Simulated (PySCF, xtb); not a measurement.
C3H4N2, SMILES c1cn[nH]c1 (connectivity only; charge and spin as stated), charge +1, multiplicity 2.

Harmonic wavenumbers (cm⁻¹) from GFN2-xTB (xtb) at its own minimum, in rising order: 506, 590, 674, 734, 777, 829, 842, 851, 982, 990, 1083, 1112, 1140, 1200, 1306, 1413, 1512, 3112, 3140, 3149, 3334.

Problem. What does ωB97X-D3(BJ)/def2-SVP (PySCF) give at its own minimum? (The exact figures need the calculation; the answer reports its results.)

Solution. 469, 527, 695, 730, 807, 916, 934, 961, 973, 999, 1094, 1187, 1274, 1333, 1416, 1519, 1626, 3270, 3277, 3288, 3586. Paired by order, the mean absolute difference is 87 cm⁻¹ and the zero-point energies are 41.9 and 44.1 kcal/mol.
